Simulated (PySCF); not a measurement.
In(Et)(OH)2 (C2H7InO2), SMILES C[CH2][In]([OH])[OH].

Coordinates come from a B3LYP-D3(BJ)/def2-SVP optimisation. The structure was generated by enumeration; whether it is a known compound was not checked. The def2 effective core potentials stand for the cores of In; spin–orbit coupling is left out. The values are those of a single conformer.

Vertical ionisation energy (IE) and electron affinity (EA) in eV. Rows of orbital energies are one-electron estimates. Where ΔSCF, EOM or ADC give a negative EA the extra electron is unbound and the value depends on the basis.

```json
[
 {"level": "−ε(HOMO), −ε(LUMO), B3LYP/def2-TZVP (PySCF)", "IE": "7.60", "EA": "1.46"},
 {"level": "−ε(HOMO), −ε(LUMO), PBE/def2-TZVP (PySCF)", "IE": "6.31", "EA": "1.99"}
]
```
